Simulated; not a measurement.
The plutonium ion Pu2+, configuration [Rn] 5f(up 3, down 3) 7s(up 0, down 0) (spins set by hand, not the high-spin state).

Calculated with a radial shooting solver on a logarithmic mesh with Libxc functionals: scalar-relativistic Kohn-Sham, r2SCAN, spin-polarised, spherical densities, finite nucleus; meta-GGA in the generalised Kohn-Sham scheme; Fermi nuclear charge, rms radius 5.8948 fm.

Energy parts (hartree):
total: -29551.9697
kinetic: 35024.3930
electron-nucleus: -75013.8719
Hartree: 10928.1626
exchange-correlation: -490.6535

Orbitals (lengths in bohr, moments of r in powers of bohr):
1s: occ. 2; eigenvalue (hartree) -4495.314; <1/r> 127.4
2s: occ. 2; eigenvalue (hartree) -849.2329; <1/r> 30.08
2p: occ. 6; eigenvalue (hartree) -700.5961; <1/r> 24.83
3s: occ. 2; eigenvalue (hartree) -216.7950; <1/r> 11.08
3p: occ. 6; eigenvalue (hartree) -175.6026; <1/r> 9.607
3d: occ. 10; eigenvalue (hartree) -140.8510; <1/r> 8.880
4s: occ. 2; eigenvalue (hartree) -56.57179; <1/r> 4.835
4p: occ. 6; eigenvalue (hartree) -43.07987; <1/r> 4.239
4d: occ. 10; eigenvalue (hartree) -29.80631; <1/r> 3.826
4f: occ. 14; eigenvalue (hartree) -15.91040; <1/r> 3.482
5s: occ. 2; eigenvalue (hartree) -13.03039; <1/r> 2.186
5p: occ. 6; eigenvalue (hartree) -8.82975; <1/r> 1.884
5d: occ. 10; eigenvalue (hartree) -4.45248; <1/r> 1.570
5f: occ. 6; eigenvalue (hartree) -0.54508; <1/r> 0.9801
6s: occ. 2; eigenvalue (hartree) -2.32864; <1/r> 0.9253
6p: occ. 6; eigenvalue (hartree) -1.33788; <1/r> 0.7315
7s: occ. 0; eigenvalue (hartree) -0.50345; <1/r> 0.3575

The highest occupied level is 5f at -14.832 eV. The density falls to 0.001 e/bohr^3 at r = 3.73 bohr. Summed over all electrons, <r^2> = 56.87 bohr^2, which gives a Langevin (diamagnetic) susceptibility term of -45 x 10^-6 cm^3/mol. The electron density at the nucleus is 8.022e+06 e/bohr^3 (large components only).

Cost: the calculation behind this took 0.3 s on one thread (processor not recorded).
